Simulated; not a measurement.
Compare A (`CB(C)[SiH3]`) with its isomer B (`CB[SiH2]C`).

Computed with an electronic-structure code on PBE0-D4/def2-TZVP structures; ΔE is electronic, products minus reactants. CCSD(T)/CBS is the MP2 limit (def2-TZVPP, def2-QZVPP) plus CCSD(T) − MP2 in def2-TZVPP, frozen cores. DFT in def2-TZVPP. B3LYP here is the variant with VWN-RPA as its local correlation; programs differ in this. One conformer a species, not always the lowest.

Problem. Which isomer does CCSD(T)/CBS put lower? Give the gap. (An estimate is asked.)

Solution. The calculation gave: A, by 3.1 kcal/mol.

Problem. Give E(B) − E(A) in kcal/mol with CCSD/def2-TZVPP, HF/def2-TZVPP, PBE-D4, ωB97M-V, B3LYP, CCSD(T)/def2-TZVPP, PBE0-D4. (An estimate is asked.)

Solution. The program gave: CCSD/def2-TZVPP 3.0, HF/def2-TZVPP 2.3, PBE-D4 4.1, ωB97M-V 3.2, B3LYP 3.3, CCSD(T)/def2-TZVPP 3.2, PBE0-D4 3.7. None reverses the order clearly.

Largest T1 diagnostic: 0.011.

In def2-TZVPP, CCSD(T) changes the Hartree–Fock value by +0.9 kcal/mol (the triples alone add +0.2 kcal/mol) and MP2 changes it by +0.8 kcal/mol.

Wall times of runs on species here (13 atoms): PBE-D4/def2-TZVPP single point (2 runs), 1.9 s each; B97M-V/def2-TZVPP single point, 7 s; PBE0-D4/def2-TZVP relaxation (2 runs), 27 to 44 s each; PBE0-D4/def2-TZVP vibrational analysis, 1.8 min. They ran on 4 threads of Arm Neoverse V2. The hosts were shared, and the program was a development build.
